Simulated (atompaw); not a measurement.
**Fr: variants of one PAW (atompaw) potential**

Base potential:

- Element: Fr (Z = 87)
- Generator: atompaw 4.2.0.5
- Type: PAW
- Functional: PBEsol
- Relativity: scalar-relativistic
- Frozen core: [Xe] 4f14 5d10
- Valence charge: 9
- Reference configuration: 6s2 6p6 7s1 7p0
- Partial waves: 6s (bound): rc 1.90 bohr; 7s (bound): rc 2.40 bohr; 6p (bound): rc 3.00 bohr; 7p (bound, empty): rc 3.00 bohr; 6d channel at 0.5 Ry: rc 3.00 bohr; 6d channel at 0.8 Ry: rc 3.00 bohr
- Local potential: ultrasoft scheme with l = 3 at 0 Ry, radius 2.70 bohr
- Core correction: smooth core density matched at 3.00 bohr
- Augmentation charge: besselshape compensation charge, radius 2.70 bohr; PAW radius 3.00 bohr; waves and projectors: custom polynom vanderbiltortho

All-electron outer shells of the reference configuration (PBEsol, scalar-relativistic, ld1.x):

```json
{"shell": "5d", "level (eV)": "-57.61", "outermost node (bohr)": "0.47", "outermost maximum (bohr)": "0.90"}
{"shell": "6s", "level (eV)": "-28.53", "outermost node (bohr)": "0.88", "outermost maximum (bohr)": "1.58"}
{"shell": "6p", "level (eV)": "-12.24", "outermost node (bohr)": "1.01", "outermost maximum (bohr)": "1.93"}
{"shell": "7s", "level (eV)": "-2.17", "outermost node (bohr)": "2.12", "outermost maximum (bohr)": "4.58"}
{"shell": "7p", "level (eV)": "-0.58", "outermost node (bohr)": "2.81", "outermost maximum (bohr)": "6.92"}
```

Cutoffs, loose and tight: the cutoffs (Ry, on a coarse ladder) from which the occupation-weighted sum of valence levels, in a spherical-Bessel basis at the reference potential, stays within 10 and 1 mRy of its value at 400 Ry. They see the waves, projectors and local potential, not the compensation charge or the core. A dash means not determined.

A true bound ghost makes a file unfit for plane-wave use even where its test errors are small: the radial tests pick states by their node count and pass the ghost by.

| change | outcome | cutoff, loose | cutoff, tight | bound ghosts |
| --- | --- | --- | --- | --- |
| base | generated, no UPF (negative core plus compensation charge) | 15 Ry | 30 Ry | none |
| augmentation besselshape compensation charge, radius 1.22 bohr; PAW radius 3.00 bohr; waves and projectors: custom polynom vanderbiltortho | generated, no UPF (negative core plus compensation charge) | 15 Ry | 30 Ry | none |
| wave 6d channel at 0.5 Ry: rc 3.00 bohr becomes 6d channel at 2.05 Ry: rc 3.00 bohr | generated, no UPF (negative core plus compensation charge) | 15 Ry | 30 Ry | none |
| removed wave 6d channel at 0.8 Ry: rc 3.00 bohr | generated, no UPF (negative core plus compensation charge) | 15 Ry | 30 Ry | none |
| wave 6p (bound): rc 3.00 bohr becomes 6p (bound): rc 2.20 bohr | generated, no UPF (negative core plus compensation charge) | 15 Ry | 30 Ry | none |
| core correction smooth core density matched at 1.38 bohr | generated | 15 Ry | 30 Ry | none |

(1) What comes out with this change to the base: augmentation besselshape compensation charge, radius 2.70 bohr; PAW radius 3.00 bohr; waves and projectors: custom rrkj vanderbiltortho?

(2) What comes out with this change to the base: core [Xe] 4f14 5d10 6s2, valence charge 7; reference 6p6 6d0 7s0.75 7p0; waves now 7s (bound): rc 3.00 bohr; 7s channel at 2.15 Ry: rc 3.00 bohr; 6p (bound): rc 2.35 bohr; 7p (bound): rc 3.00 bohr; 6d (bound): rc 3.00 bohr; 6d channel at 5.1 Ry: rc 3.00 bohr; local potential ultrasoft scheme with l = 3 at 0 Ry, radius 2.15 bohr; core correction smooth core density matched at 2.45 bohr; augmentation besselshape compensation charge, radius 2.55 bohr; PAW radius 3.00 bohr; waves and projectors: custom polynom vanderbiltortho?

(3) What comes out with this change to the base: augmentation besselshape compensation charge, radius 2.70 bohr; PAW radius 3.00 bohr; waves and projectors: modrrkj vanderbiltortho?

Results:

(1) outcome: generated; cutoff, loose: 21 Ry; cutoff, tight: 21 Ry; bound ghosts: p.

(2) outcome: generated; cutoff, loose: 8 Ry; cutoff, tight: 15 Ry; bound ghosts: s.

(3) outcome: failed: atompaw: The overlap operator has at least one negative eigenvalue!. Cause: the overlap operator built from these waves and projectors is not positive definite.

Timing: 9 timed runs behind this (1 unconverged or failed) lasted 26 to 38 s of wall time each (median 27 s), on one thread (processor not recorded).
